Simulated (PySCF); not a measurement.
PhCHF2, C₇H₆F₂.
Numbering: `[F:1][CH:2]([F:3])[c:4]1[cH:5][cH:6][cH:7][cH:8][cH:9]1` (hydrogens: H10 on C2; H11 on C5; H12 on C6; H13 on C7; H14 on C8; H15 on C9)

A linear-response calculation (PySCF, def2-SVPD basis, gas phase, vertical, core orbitals frozen in the response) gave these numbers; the functional is withheld.

Orbital energies (eV): HOMO-3 -9.92, HOMO-2 -9.45, HOMO-1 -7.55, HOMO -7.48, LUMO -1.08, LUMO+1 -0.84, LUMO+2 0.42.

```json
{"state": "S1", "E (eV)": "5.34", "f": "0.0024", "main configurations (H = HOMO, L = LUMO)": "H-1→L (29%), H→L (27%), H→L+1 (24%)"}
{"state": "S2", "E (eV)": "6.00", "f": "0.020", "main configurations (H = HOMO, L = LUMO)": "H→L (35%), H-1→L (28%), H→L+1 (18%)"}
{"state": "S3", "E (eV)": "6.94", "f": "0.438", "main configurations (H = HOMO, L = LUMO)": "H-1→L+1 (52%), H→L (31%)"}
{"state": "S4", "E (eV)": "6.95", "f": "0.599", "main configurations (H = HOMO, L = LUMO)": "H→L+1 (46%), H-1→L (32%), H→L+2 (11%)"}
{"state": "S5", "E (eV)": "7.02", "f": "0.087", "main configurations (H = HOMO, L = LUMO)": "H→L+2 (84%)"}
{"state": "S6", "E (eV)": "7.09", "f": "0.035", "main configurations (H = HOMO, L = LUMO)": "H-1→L+2 (91%)"}
```

Triplets (Tamm–Dancoff): T1 4.10 eV, H→L (38%), H-1→L (25%), H→L+1 (18%); T2 4.67 eV, H-1→L (42%), H→L (35%), H-1→L+1 (14%); T3 4.72 eV, H→L+1 (40%), H-1→L+1 (24%), H→L (19%); T4 5.10 eV, H-1→L+1 (44%), H→L+1 (33%), H-1→L (15%).

Vertical ionisation energy by ΔSCF with the same functional: 9.59 eV. Mean static polarisability: 81.5 au.

Question: Name the functional.
A. HF
B. B3LYP
C. PBE
D. CAM-B3LYP

Answer: B. B3LYP is a global hybrid with 20% exact exchange. In this run −ε(HOMO) = 7.48 eV differs from the ΔSCF value by -2.12 eV, and S1 differs from the orbital gap of 6.39 eV by -1.05 eV. The ratio −ε(HOMO)/IP is 0.78. Usual ranges for neutral molecules in this basis: 0.67 to 0.83 with B3LYP, 0.5 to 0.7 with PBE, 0.85 to 0.93 with CAM-B3LYP; Hartree–Fock can't fall below 1, since the ion's relaxation only lowers the ΔSCF value. The other options: PBE, a GGA without exact exchange; HF, time-dependent Hartree–Fock, 100% exact exchange; CAM-B3LYP, range-separated, 19% exact exchange at short range and 65% at long range (ω = 0.33 bohr⁻¹).

Theory: TDDFT B3LYP/def2-SVPD, vertical, gas phase, core orbitals frozen in the response in PySCF 2.14.0, density-fitted response routines. One conformer (not necessarily the lowest) at the PBE0-D3(BJ)/def2-SVP geometry, without solvent, vibrations or thermal averaging.

Hardware: one thread of an Arm Neoverse V1, shared host. Cost: 3.2 min wall.

Shape of the structure used: `[F:1][CH:2]([F:3])[c:4]1[cH:5][cH:6][cH:7][cH:8][cH:9]1`: F1–C2–C4–C5 -74°.
